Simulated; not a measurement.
The numbers below are computed, except where a source is named.
Species: Ne. Configuration: [Ne].

Code: a radial shooting solver on a logarithmic mesh with Libxc functionals. Model: Dirac Kohn-Sham, PBEsol, spin-unpolarised, spherical densities, finite nucleus; Fermi nuclear charge, rms radius 3.0055 fm.

Energy parts (eV):
part                     energy
total                 -3501.339
kinetic                3499.874
electron-nucleus      -8465.327
Hartree                1791.596
exchange-correlation   -327.482

Orbitals (lengths in bohr, moments of r in powers of bohr; r(90%) holds 90 % of the orbital's charge):
\begin{tabular}{lrrrrrr}
orbital & occ. & eigenvalue (eV) & <r^4> & <r^2> & r(90%) & <1/r> \\ \hline
1s1/2 & 2 & -828.2822 & 0.002978 & 0.03378 & 0.283 & 9.611 \\
2s1/2 & 2 & -36.1990 & 1.991 & 0.9876 & 1.45 & 1.635 \\
2p1/2 & 2 & -13.3381 & 4.709 & 1.291 & 1.73 & 1.439 \\
2p3/2 & 4 & -13.2350 & 4.772 & 1.299 & 1.74 & 1.435 \\
\end{tabular}

The highest occupied level is 2p3/2 at -13.235 eV. The density falls to 0.001 e/bohr^3 at r = 2.98 bohr. Summed over all electrons, <r^2> = 9.822 bohr^2, which gives a Langevin (diamagnetic) susceptibility term of -7.78 x 10^-6 cm^3/mol.

The run behind this took 0.04 s on one thread (processor not recorded).
